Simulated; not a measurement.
Species: Ar II. Configuration: [Ne] 3s1 3p5 4p1 (not the ground configuration).

All-electron calculation, non-relativistic Kohn-Sham, PBEsol, spin-polarised, spherical densities, point nucleus; open shells are filled with parallel spins first. Program: a radial shooting solver on a logarithmic mesh with Libxc functionals.

Energy parts (eV):
total: -14279.928
kinetic: 14262.755
electron-nucleus: -33659.309
Hartree: 5910.745
exchange-correlation: -794.119

Orbitals (lengths in bohr, moments of r in powers of bohr; <r^-3> diverges for s and p1/2; r(max) is where P^2 peaks; r(90%) holds 90 % of the orbital's charge):
orbital  occ.  eigenvalue (eV)  r(90%)      <r^4>  <r^-3>   r(max)
1s up       1        -3127.046   0.154  0.0002571       -  0.05659
1s down     1        -3126.465   0.154  0.0002571       -  0.05659
2s up       1        -318.6904   0.650    0.07595       -   0.3408
2s down     1        -318.1081   0.649    0.07544       -   0.3410
2p up       3        -254.1483   0.625    0.06616   124.8   0.2814
2p down     3        -253.4640   0.624    0.06558   124.8   0.2816
3s up       1         -45.4133    1.98      6.605       -    1.151
3s down     0         -42.5825    2.01      7.005       -    1.156
3p up       3         -30.5109    2.23      10.65   12.78    1.225
3p down     2         -27.9062    2.29      11.77   12.33    1.236
4p up       1          -6.4675    6.69      857.8   1.278    4.173

The highest occupied level is 4p up at -6.467 eV. The configuration is held as typed, so some empty levels lie below it. The density falls to 0.001 e/bohr^3 at r = 4.65 bohr. Spin moment in Bohr magnetons: 3.

The calculation behind this took 0.1 s of wall time on one thread (processor not recorded).
